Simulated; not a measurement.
Relaxation of ZnF2 (intended: bonds Zn1–F2, Zn1–F3; all coordinates scaled by 1.25). Method: PBE/def2-TZVP, unrestricted.

Input:
```yaml
crystal:
  periodic: [false, false, false]
  atoms:
    - { symbol: Zn, position_ang: [0.0, 0.0, 0.0] }
    - { symbol: F, position_ang: [-0.2635, 1.5685, -1.3782] }
    - { symbol: F, position_ang: [0.2635, -1.5685, 1.3782] }
basis:
  gaussian: { orbitals: def2-TZVP }
hamiltonian:
  xc: pbe
magnetization:
  spin_polarized: true
  initial_magnetization: 2
relax:
  f_tol: 0.004
  max_steps: 150
  escape_saddle: false
```

Output:

```
[...]
integrals: 0.03 GiB planned
772 factors; their error is unknown
mean field: 0.31 GiB planned
mean field evaluation 1: about -53816.3256 eV, gradient 9.3e1 eV
mean field evaluation 2: about -53496.6410 eV, gradient 3.1e2 eV
mean field evaluation 4: about -53831.2347 eV, gradient 5.3e1 eV
mean field evaluation 8: about -53835.5035 eV, gradient 2.9e1 eV
mean field evaluation 16: about -53840.3834 eV, gradient 1.1e-3 eV
mean field evaluation 32: about -53839.4290 eV, gradient 1.7e-4 eV
mean field evaluation 64: about -53840.2450 eV, gradient 7.7e-1 eV
mean field evaluation 96: about -53839.5088 eV, gradient 1.2e0 eV
mean field evaluation 128: about -53840.2325 eV, gradient 1.5e-1 eV
mean field -53840.38342032 eV, -1978.5975963740 hartree, gradient 4.8e-6 eV, S^2 2.003104; 18 other end points of the search recorded, 0 dependent functions left out
the calculation of the forces begins
reference -53840.38346297 eV, -1978.5975979414 hartree; 25, 23 occupied and 85, 87 virtual orbitals, 772 factors
relax step   1: F+E_penalty+E_count = -53840.38342032 eV  Δ(F+E_penalty+E_count) = +0.000e0 eV  max|allowed force component| = 2.212e-1 eV/Å  Δτ_max = 0.0000 Å  (420 SCF iters, accepted)
these checks for a lower state are left out or cut short: starts, cluster_reference, orbital_swaps, neighbouring_geometries, increment
integrals: 0.03 GiB planned
772 factors; their error is unknown
mean field: 0.31 GiB planned
mean field -53840.39450809 eV, -1978.5980038422 hartree, gradient 9.1e-6 eV, S^2 2.003070; 0 other end points of the search recorded, 0 dependent functions left out
the calculation of the forces begins
reference -53840.39455121 eV, -1978.5980054266 hartree; 25, 23 occupied and 85, 87 virtual orbitals, 772 factors
relax step   2: F+E_penalty+E_count = -53840.39450809 eV  Δ(F+E_penalty+E_count) = -1.109e-2 eV  max|allowed force component| = 1.499e-1 eV/Å  Δτ_max = 0.0222 Å  (50 SCF iters, accepted)
these checks for a lower state are left out or cut short: starts, cluster_reference, orbital_swaps, neighbouring_geometries, increment
integrals: 0.03 GiB planned
772 factors; their error is unknown
mean field: 0.31 GiB planned
mean field -53840.40288503 eV, -1978.5983116892 hartree, gradient 5.0e-6 eV, S^2 2.002996; 0 other end points of the search recorded, 0 dependent functions left out
the calculation of the forces begins
reference -53840.40292871 eV, -1978.5983132941 hartree; 25, 23 occupied and 85, 87 virtual orbitals, 772 factors
relax step   3: F+E_penalty+E_count = -53840.40288503 eV  Δ(F+E_penalty+E_count) = -8.377e-3 eV  max|allowed force component| = 1.445e-2 eV/Å  Δτ_max = 0.0444 Å  (39 SCF iters, accepted)
these checks for a lower state are left out or cut short: starts, cluster_reference, orbital_swaps, neighbouring_geometries, increment
integrals: 0.03 GiB planned
772 factors; their error is unknown
mean field: 0.31 GiB planned
mean field evaluation 160: about -53840.4030 eV, gradient 1.1e-5 eV
mean field -53840.40295441 eV, -1978.5983142389 hartree, gradient 1.1e-5 eV, S^2 2.003002; 0 other end points of the search recorded, 0 dependent functions left out
the calculation of the forces begins
reference -53840.40299806 eV, -1978.5983158429 hartree; 25, 23 occupied and 85, 87 virtual orbitals, 772 factors
relax step   4: F+E_penalty+E_count = -53840.40295441 eV  Δ(F+E_penalty+E_count) = -6.938e-5 eV  max|allowed force component| = 2.024e-4 eV/Å  Δτ_max = 0.0036 Å  (34 SCF iters, accepted)
integrals: 0.03 GiB planned
772 factors; their error is unknown
mean field: 0.31 GiB planned
mean field evaluation 192: about -53840.2831 eV, gradient 7.2e0 eV
mean field evaluation 224: about -53840.2198 eV, gradient 8.9e-1 eV
mean field evaluation 256: about -53840.1727 eV, gradient 1.0e0 eV
mean field evaluation 288: about -53839.9183 eV, gradient 2.0e0 eV
mean field -53840.40295441 eV, -1978.5983142389 hartree, gradient 1.1e-5 eV, S^2 2.003002; 17 other end points of the search recorded, 0 dependent functions left out
the calculation of the forces begins
reference -53840.40299806 eV, -1978.5983158429 hartree; 25, 23 occupied and 85, 87 virtual orbitals, 772 factors
Total energy: -53840.40299806 eV, -1978.5983158429 hartree
Atom 0 at     0.000000    -0.000000     0.000000 Å, force     0.000000     0.000000     0.000000 eV/Å
Atom 1 at    -0.255616     1.521568    -1.336962 Å, force     0.000034    -0.000202     0.000178 eV/Å
Atom 2 at     0.255616    -1.521568     1.336962 Å, force    -0.000034     0.000202    -0.000178 eV/Å
Dipole moment:    -0.000000     0.000000    -0.000000 e Å
```

Vibrations at the relaxed geometry, end of the output:

```
integrals: 0.03 GiB planned
772 factors; their error is unknown
mean field: 0.31 GiB planned
mean field evaluation 224: about -53840.4029 eV, gradient 3.0e-6 eV
mean field -53840.40294378 eV, -1978.5983138481 hartree, gradient 3.0e-6 eV, S^2 2.003000; 0 other end points of the search recorded, 0 dependent functions left out
the calculation of the forces begins
reference -53840.40298744 eV, -1978.5983154525 hartree; 25, 23 occupied and 85, 87 virtual orbitals, 772 factors
WARN: phonons: modes at or below zero, which the zero-point energy, F, S and C_V leave out: 2, the lowest at -86.53 cm⁻¹ …
Total energy: -53840.40299806 eV, -1978.5983158429 hartree
Atom 0 at     0.000000     0.000000     0.000000 Å, force     0.000000     0.000000    -0.000000 eV/Å
Atom 1 at    -0.255616     1.521568    -1.336962 Å, force     0.000034    -0.000202     0.000178 eV/Å
Atom 2 at     0.255616    -1.521568     1.336962 Å, force    -0.000034     0.000202    -0.000178 eV/Å
Dipole moment:    -0.000000     0.000000    -0.000000 e Å
Vibrations: -86.53 -84.41 203.96 277.05 cm⁻¹, zero-point energy 0.029819 eV
```

Outcome: the intended bonds are there; saddle of order 2, 86i, 84i cm⁻¹. The multiplicity was held at 3; other spin states were not compared, and one may lie lower. The symmetry of the start probably held the run here. Following the imaginary modes down leads 17.9 kcal/mol lower, to a minimum (same bonds; C2v). <S²> = 2.00. Bonds are judged by distance (1.2 times the sum of covalent radii, 1.32 for bridging hydrogen, 1.5 where pieces are held stiffly; atoms across a flat four-ring of two O, N, S or halogen bridges, and doubly bridged s-block atoms, are not joined).
